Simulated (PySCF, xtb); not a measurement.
Acid–base and redox partners of C=CC#N. Isolated molecules, 0 K electronic values unless said otherwise. One relaxed conformer stands for each flexible species; it need not be the lowest. Strings in code marks are SMILES.

Quantity: electronic energy of isomers of C3H2N, doublet states, relative to `C=[C]C#N`, in kcal/mol.

Level 1: PBE-D3(BJ)/def2-TZVP // r2SCAN-D4/def2-TZVP (PySCF)
Level 2: B3LYP/3-21G // r2SCAN-D4/def2-TZVP (PySCF)
Level 3: PBE/6-31G* // r2SCAN-D4/def2-TZVP (PySCF)
Level 4: GFN2-xTB (xtb)

```json
[
 {"species": "`[H]/[C]=C/C#N`", "level 2": "12.7", "level 3": "13.4", "level 4": "16.6"}
]
```

Problem. What does level 1 give for each?

Solution. 
- `[H]/[C]=C/C#N`: 12.4
